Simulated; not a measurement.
Species: As IV. Configuration: [Ne] 3s2 3p5 3d10 4s2 4f1 (not the ground configuration).

Method: Dirac Kohn-Sham, BLYP, spin-unpolarised, spherical densities, finite nucleus; open shells fill j = l - 1/2 first; Fermi nuclear charge, rms radius 4.0968 fm; computed with a radial shooting solver on a logarithmic mesh with Libxc functionals.

Energy parts (hartree):
part                       energy
total                 -2253.23675
kinetic                2304.41722
electron-nucleus      -5381.46577
Hartree                 905.94998
exchange-correlation    -82.13817

Orbitals (lengths in bohr, moments of r in powers of bohr; <r^-3> diverges for s and p1/2; r(90%) holds 90 % of the orbital's charge):
[
 {"orbital": "1s1/2", "occ.": "2", "eigenvalue (hartree)": "-432.9646", "<r>": "0.04549", "r(90%)": "0.0813", "<r^-3>": "-"},
 {"orbital": "2s1/2", "occ.": "2", "eigenvalue (hartree)": "-56.77505", "<r>": "0.2024", "r(90%)": "0.313", "<r^-3>": "-"},
 {"orbital": "2p1/2", "occ.": "2", "eigenvalue (hartree)": "-50.98548", "<r>": "0.1745", "r(90%)": "0.286", "<r^-3>": "-"},
 {"orbital": "2p3/2", "occ.": "4", "eigenvalue (hartree)": "-49.63798", "<r>": "0.1782", "r(90%)": "0.291", "<r^-3>": "1067"},
 {"orbital": "3s1/2", "occ.": "2", "eigenvalue (hartree)": "-8.99737", "<r>": "0.5929", "r(90%)": "0.884", "<r^-3>": "-"},
 {"orbital": "3p1/2", "occ.": "2", "eigenvalue (hartree)": "-7.04033", "<r>": "0.6017", "r(90%)": "0.920", "<r^-3>": "-"},
 {"orbital": "3p3/2", "occ.": "3", "eigenvalue (hartree)": "-6.85031", "<r>": "0.6118", "r(90%)": "0.935", "<r^-3>": "151.7"},
 {"orbital": "3d3/2", "occ.": "4", "eigenvalue (hartree)": "-3.48338", "<r>": "0.6421", "r(90%)": "1.06", "<r^-3>": "18.48"},
 {"orbital": "3d5/2", "occ.": "6", "eigenvalue (hartree)": "-3.45457", "<r>": "0.6459", "r(90%)": "1.07", "<r^-3>": "17.94"},
 {"orbital": "4s1/2", "occ.": "2", "eigenvalue (hartree)": "-1.95857", "<r>": "1.636", "r(90%)": "2.38", "<r^-3>": "-"},
 {"orbital": "4p1/2", "occ.": "0", "eigenvalue (hartree)": "-1.49997", "<r>": "1.838", "r(90%)": "2.70", "<r^-3>": "-"},
 {"orbital": "4p3/2", "occ.": "0", "eigenvalue (hartree)": "-1.47783", "<r>": "1.861", "r(90%)": "2.74", "<r^-3>": "17.82"},
 {"orbital": "4f5/2", "occ.": "1", "eigenvalue (hartree)": "-0.43419", "<r>": "4.071", "r(90%)": "6.05", "<r^-3>": "0.04081"},
 {"orbital": "4f7/2", "occ.": "0", "eigenvalue (hartree)": "-0.43417", "<r>": "4.071", "r(90%)": "6.05", "<r^-3>": "0.04078"},
 {"orbital": "5s1/2", "occ.": "0", "eigenvalue (hartree)": "-0.76094", "<r>": "3.588", "r(90%)": "5.08", "<r^-3>": "-"}
]

The highest occupied level is 4f5/2 at -11.815 eV. The configuration is held as typed, so some empty levels lie below it. The density falls to 0.001 e/bohr^3 at r = 4.40 bohr.

The calculation behind this needed 0.12 s of wall time on one thread (processor not recorded).
